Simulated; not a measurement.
WCp(NO)2(OMe) (C6H8N2O3W), relaxed as a singlet with RKS PBE-D4/def2-SVP, starting from the GFN2-xTB geometry. Force threshold 0.03 eV/Å.

In the def2 sets W takes a core potential; there is no spin–orbit coupling. The restricted singlet is unstable towards broken spin symmetry in Hartree–Fock (as tested in another run); at PBE-D4/def2-SVP this wasn't settled.

Start:

```xyz
20

W     0.184   -0.570   -0.321
C     0.763    1.377    0.849
C     1.902    0.512    0.816
C     1.573   -0.665    1.544
C     0.232   -0.533    2.012
C    -0.241    0.738    1.610
H     0.758    2.415    0.539
H     2.894    0.790    0.477
H     2.269   -1.446    1.829
H    -0.250   -1.186    2.729
H    -1.187    1.177    1.905
N     0.148   -2.314   -0.746
O     0.279   -3.462   -0.992
N     0.676   -0.250   -2.015
O     1.130   -0.053   -3.091
O    -1.828   -0.266   -0.580
C    -2.231    0.726   -1.459
H    -1.755    1.701   -1.232
H    -3.318    0.857   -1.372
H    -1.998    0.452   -2.502
```

```
step  energy (eV)  largest force component (eV/Å)  SCF passes
   1  -17271.8608                           2.494          30
   2  -17272.3256                           0.521          29
   3  -17272.3714                           0.175          25
   4  -17272.3884                           0.225          33
   5  -17272.3956                           0.172          25
   6  -17272.3986                           0.123          25
   7  -17272.4003                           0.109          26
   8  -17272.4004                           0.103          29
   9  -17272.4013                           0.028          25
```

Force components are those of the run's own axes.

End:

```xyz
20

W     0.1205   -0.5989   -0.3858
C     0.8010    1.3936    0.8019
C     1.8967    0.4550    0.7502
C     1.5279   -0.6962    1.5100
C     0.2020   -0.4776    2.0350
C    -0.2288    0.8089    1.5974
H     0.7752    2.3843    0.3316
H     2.8514    0.6085    0.2324
H     2.1512   -1.5828    1.6832
H    -0.3709   -1.1750    2.6584
H    -1.2158    1.2477    1.7891
N     0.2485   -2.4227   -0.6661
O     0.5269   -3.5784   -0.6892
N     0.8940   -0.2424   -2.0186
O     1.5785    0.0572   -2.9447
O    -1.8149   -0.3008   -0.6687
C    -2.3588    0.7937   -1.3548
H    -2.0737    1.7786   -0.9031
H    -3.4707    0.7315   -1.3328
H    -2.0403    0.8158   -2.4254
```

By distances, no bond broke or formed. The bond that changes most is W1–C5, from 2.33 to 2.43 Å (atoms count from 1).

No frequencies were taken in this run, so the end may be a saddle point.

It took 20 s on 2 threads of AMD EPYC 7R13 on a shared host and a share (18 GiB) of an NVIDIA H100 80GB HBM3, peak host memory 0.89 GiB.
